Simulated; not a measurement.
BeMe(C6F5) (C₇H₃BeF₅), 16 atoms. Hardware: 6 threads of AMD EPYC on a shared host.

Correlated methods freeze 12 core orbitals.

(1) How many basis functions does each of these runs have, and roughly what does it cost? PBE0-D4/def2-TZVP, charge 0 triplet at the geometry of the charge 0 singlet, energy; PBE0-D4/def2-SVP, charge 0 singlet, energy, from earlier orbitals; PBE0-D4/def2-TZVP, charge 1 doublet at the geometry of the charge 0 singlet, energy; LDA (SPW92)/def2-TZVP, charge 1 doublet at the geometry of the charge 0 singlet, energy, from earlier orbitals; HF/6-31G, charge 0 singlet, energy; PBE0-D4/def2-TZVP, charge 0 singlet, energy and forces, from earlier orbitals; PBE-D4/def2-TZVP, charge 0 triplet at the geometry of the charge 0 singlet, energy, from earlier orbitals; r2SCAN-D4/def2-TZVP, charge 0 triplet at the geometry of the charge 0 singlet, energy, from earlier orbitals; r2SCAN-D4/def2-SVP, charge 0 singlet, relaxation, 4 steps; PBE-D4/def2-TZVP, charge -1 doublet at the geometry of the charge 0 singlet, energy, from earlier orbitals; PBE-D4/def2-SVP, charge 0 singlet, energy, from earlier orbitals; RPA@PBE/def2-SVP, charge 0 singlet, energy, from earlier orbitals.

Answers

(1) Other jobs shared the machine, so times can vary by a factor of up to 3. A dash marks memory too small to be measured apart from the calling script's.

```json
{"run": "HF/6-31G, charge 0 singlet, energy", "functions": "123", "fitting or Cholesky vectors": "1485", "wall time": "3.6 s", "peak host memory (GiB)": "–"}
{"run": "PBE-D4/def2-SVP, charge 0 singlet, energy, from earlier orbitals", "functions": "192", "fitting or Cholesky vectors": "2154", "wall time": "5.5 s", "peak host memory (GiB)": "–"}
{"run": "PBE0-D4/def2-SVP, charge 0 singlet, energy, from earlier orbitals", "functions": "192", "fitting or Cholesky vectors": "2154", "wall time": "10 s", "peak host memory (GiB)": "0.84"}
{"run": "RPA@PBE/def2-SVP, charge 0 singlet, energy, from earlier orbitals", "functions": "192", "fitting or Cholesky vectors": "1961", "wall time": "15 s", "peak host memory (GiB)": "0.57"}
{"run": "PBE-D4/def2-TZVP, charge 0 triplet at the geometry of the charge 0 singlet, energy, from earlier orbitals", "functions": "409", "fitting or Cholesky vectors": "2313", "wall time": "29 s", "peak host memory (GiB)": "1"}
{"run": "LDA (SPW92)/def2-TZVP, charge 1 doublet at the geometry of the charge 0 singlet, energy, from earlier orbitals", "functions": "409", "fitting or Cholesky vectors": "2313", "wall time": "30 s", "peak host memory (GiB)": "0.95"}
{"run": "r2SCAN-D4/def2-SVP, charge 0 singlet, relaxation, 4 steps", "functions": "192", "fitting or Cholesky vectors": "2154", "wall time": "31 s", "peak host memory (GiB)": "–"}
{"run": "PBE-D4/def2-TZVP, charge -1 doublet at the geometry of the charge 0 singlet, energy, from earlier orbitals", "functions": "409", "fitting or Cholesky vectors": "2313", "wall time": "32 s", "peak host memory (GiB)": "0.97"}
{"run": "PBE0-D4/def2-TZVP, charge 0 singlet, energy and forces, from earlier orbitals", "functions": "409", "fitting or Cholesky vectors": "2313", "wall time": "39 s", "peak host memory (GiB)": "2.2"}
{"run": "r2SCAN-D4/def2-TZVP, charge 0 triplet at the geometry of the charge 0 singlet, energy, from earlier orbitals", "functions": "409", "fitting or Cholesky vectors": "2313", "wall time": "48 s", "peak host memory (GiB)": "1.2"}
{"run": "PBE0-D4/def2-TZVP, charge 1 doublet at the geometry of the charge 0 singlet, energy", "functions": "409", "fitting or Cholesky vectors": "2313", "wall time": "2.1 min", "peak host memory (GiB)": "2.3"}
{"run": "PBE0-D4/def2-TZVP, charge 0 triplet at the geometry of the charge 0 singlet, energy", "functions": "409", "fitting or Cholesky vectors": "2313", "wall time": "2.1 min", "peak host memory (GiB)": "2.3"}
```
